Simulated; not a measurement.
Species: Cf+. Configuration: [Rn] 5f8.5 6d1.5 7p1 (fractional occupations, a model configuration). All-electron calculation, scalar-relativistic Kohn-Sham, PBE, spin-unpolarised, spherical densities, finite nucleus; Fermi nuclear charge, rms radius 5.84 fm (estimated from 0.836 A^(1/3) + 0.57 fm). Program: a radial shooting solver on a logarithmic mesh with Libxc functionals.

Normalised radial functions P(r) = r R(r), r in bohr:

r              5p
0.001609   0.0152
0.001888   0.0195
0.002216   0.0250
0.002621   0.0324
0.003076   0.0413
0.003609   0.0526
0.004269   0.0676
0.00501    0.0853
0.00588    0.1072
0.006955   0.1351
0.008162   0.1671
0.009655   0.2064
0.01133    0.2489
0.0133     0.2953
0.01573    0.3456
0.01846    0.3906
0.02166    0.4268
0.02562    0.4460
0.03007    0.4358
0.03529    0.3868
0.04174    0.2839
0.04898    0.1334
0.05794   -0.0713
0.068     -0.2866
0.0798    -0.4807
0.09439   -0.6027
0.1108    -0.5842
0.13      -0.4006
0.1538    -0.0456
0.1805     0.3679
0.2135     0.7360
0.2505     0.8733
0.294      0.7054
0.3477     0.2118
0.4081    -0.4274
0.4789    -1.0289
0.5665    -1.4191
0.6648    -1.4704
0.7801    -1.2522
0.9229    -0.8778
1.083     -0.5272
1.281     -0.2569
1.503     -0.1075
1.764     -0.0368
2.087     -0.0094
2.449     -0.0020
2.874     -0.0003
3.4       0.0000
3.99      0.0000
4.682     0.0000
5.539     0.0000
6.5       0.0000
7.689     0.0000
9.023     0.0000
10.59     0.0000
12.53      0.0000
14.7       0.0000

5p: eigenvalue -278.67 eV, 3 radial nodes at r = 0.0548, 0.157, 0.368 bohr, <r> = 0.666 bohr, 90 % of the charge inside 0.946 bohr.

Cost: the run behind this needed 0.22 s on one thread (processor not recorded).
